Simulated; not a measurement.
Values are calculated unless marked as measured or tabulated.
The mean radii <r> (bohr) of the occupied orbitals of an atom or ion are listed with their occupations. Code: a radial shooting solver on a logarithmic mesh with Libxc functionals. Model: Dirac Kohn-Sham, RPBE, spin-unpolarised, spherical densities, finite nucleus; Fermi nuclear charge, rms radius of each element as measured or else 0.836 A^(1/3) + 0.57 fm.

orbital  occ.      <r>
1s1/2       2  0.01052
2s1/2       2  0.04319
2p1/2       2  0.03387
2p3/2       4  0.04655
3s1/2       2   0.1139
3p1/2       2   0.1056
3p3/2       4   0.1282
3d3/2       4   0.1095
3d5/2       6   0.1158
4s1/2       2   0.2446
4p1/2       2   0.2404
4p3/2       4   0.2822
4d3/2       4   0.2741
4d5/2       6   0.2855
4f5/2       6   0.2655
4f7/2       8   0.2708
5s1/2       2   0.4883
5p1/2       2   0.4982
5p3/2       4   0.5824
5d3/2       4   0.6224
5d5/2       6   0.6489
6s1/2       2    1.027
6p1/2       2    1.108
5f5/2       6   0.7913
5f7/2       8   0.8114
6p3/2       4    1.339
6d3/2       4    1.720

Name the element and its charge. Open shells, if any, fill j = l - 1/2 first.

Answer. Z = 108, hassium, charge +4: Hs4+ in [Rn] 5f14 6d4. The 1s radius gives Z: for a bare nucleus <r> = (2 gamma + 1)/(2Z) with gamma = sqrt(1 - (Z/c)^2), 0.01033 bohr for Z = 108, and screening makes it slightly larger (0.01052 here). The occupations add up to 104, and the charge is Z minus that.

Run time: the run behind this needed 0.23 s of wall time on one thread (processor not recorded).
